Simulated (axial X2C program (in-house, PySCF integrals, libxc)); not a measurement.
**Which molecule has these constants?**

Computed with an in-house all-electron X2C program for linear molecules (integrals from PySCF), spin-free (one-electron X2C) or two-component (2c: spin–orbit coupling with atomic mean-field Coulomb and Gaunt terms, which also bring small scalar terms), in Dyall basis sets with cores contracted in-house; open shells are unrestricted.

A two-component PBE0 calculation in a Dyall 3-zeta basis gave Re = 2.592 Å, ωe = 321.3 cm⁻¹, De = 0.09 eV, Ω = 1/2.

Question: Which molecule is it?
A. LiNa⁺
B. NaCs⁺
C. NaFr⁺
D. NaRb⁺
E. NaH⁺

Answer: E. The others have NaCs⁺ 4.481 Å and 65.4 cm⁻¹ (Ω = 1/2); NaFr⁺ 4.480 Å and 64.7 cm⁻¹ (Ω = 1/2); NaRb⁺ 4.266 Å and 72.9 cm⁻¹ (Ω = 1/2); LiNa⁺ 3.376 Å and 181.5 cm⁻¹ (Ω = 1/2).

Each entry is the lowest single determinant of a limited PBE0 search at one distance. De goes to single-determinant-based atoms at the same level (for ions the charge split of lowest energy) and is withheld (n/a) where an atom does not fit its ground term or J level. Main or longest-lived isotopes.

Time and hardware: 5 timed runs behind this (inputs of 2 atoms) took 0.83 to 12 s of wall time each (median 6.2 s), on one thread of various Arm Neoverse and Intel Xeon processors. The hosts were shared, so the times are rough.
